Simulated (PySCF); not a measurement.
# Finite-field polarisability of Al⁻ (aluminium, charge -1)

[Ne] 3s2 3p2, high-spin 3P determinant. Calculation: PySCF 2.14, in aug-cc-pwCVDZ; the non-relativistic Hamiltonian (point nucleus). Frozen: [Ne]. Energy changes in a uniform field (μhartree):

```tsv
axis	F (au)	HF	MP2	CCSD	CCSD(T)
x	0.0014	-105.944	-93.987	-98.290	-98.187
x	0.0028	-423.631	-376.062	-393.079	-392.668
y	0.00083	-99.555	-89.607	-92.664	-92.706
y	0.00166	-399.775	-358.493	-371.167	-371.202
```

By symmetry the remaining axis equals y.

Task: Derive α along x at CCSD(T) from the two fields.

Result: With ΔE = −αF²/2 − γF⁴/24, α = −(16 ΔE(F) − ΔE(2F))/(6F²) = 100.2 bohr³.

Task: And the mean polarisability at each level?

Result: The components xx, yy, zz at CCSD(T) are 100.2, 269.1, 269.1, the third axis being equal by symmetry to one of the two computed. Means: HF 228.5, MP2 205.4, CCSD 212.7, CCSD(T) 212.8 bohr³.

The polarisability of an anion needs two sets of diffuse s and p functions; this basis lacks them, so these values show the method and not the converged property.

A double-zeta set is small for polarisabilities.
